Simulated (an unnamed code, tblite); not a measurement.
Cost and result up the ladder for InEt2Br (C4H10BrIn) (16 atoms). Total charge 0; singlet. Geometry: PBE0-D4/def2-SVP.

Cartesian coordinates in Å:
```
In -0.038 0.025 0.000
C 0.357 -0.782 -1.973
C -0.850 -0.789 -2.898
H 0.781 -1.791 -1.839
H 1.173 -0.160 -2.381
H -0.576 -1.132 -3.911
H -1.646 -1.457 -2.533
H -1.298 0.212 -2.995
C 0.759 -0.045 2.014
C 0.373 1.146 2.880
H 1.853 -0.160 1.934
H 0.382 -0.990 2.441
H 0.734 1.021 3.915
H 0.797 2.088 2.498
H -0.719 1.286 2.921
Br -2.081 1.529 -0.072
```

The unnamed code on 2 threads of AMD EPYC 7R13 on a shared host and a share (18 GiB) of an NVIDIA H100 80GB HBM3. Times are rough, summed over both states, and most runs start from the orbitals of an earlier one. PBE0-D4/def2-TZVP serves as the yardstick here, not as an exact answer. The other state is a doublet.

In the def2 sets In takes a core potential; there is no spin–orbit coupling. The xTB rows come from tblite. LC-ωPBE has ω = 0.4 bohr⁻¹.

Raw xTB energies of ions are shifted by several eV.

```json
{"level": "GFN2-xTB", "functions": "44", "vertical IE (eV)": "12.77", "difference from PBE0-D4/def2-TZVP (eV)": "4.04"}
{"level": "GFN1-xTB", "functions": "54", "vertical IE (eV)": "12.85", "difference from PBE0-D4/def2-TZVP (eV)": "4.12"}
{"level": "PBE-D4/def2-TZVP", "functions": "282", "wall time": "3.9 s", "vertical IE (eV)": "8.40", "difference from PBE0-D4/def2-TZVP (eV)": "-0.33"}
{"level": "LC-ωPBE/def2-TZVP", "functions": "282", "wall time": "5.8 s", "vertical IE (eV)": "9.22", "difference from PBE0-D4/def2-TZVP (eV)": "0.49"}
{"level": "PBE0-D4/def2-TZVP", "functions": "282", "wall time": "5.8 s", "vertical IE (eV)": "8.73", "difference from PBE0-D4/def2-TZVP (eV)": "0.00"}
```
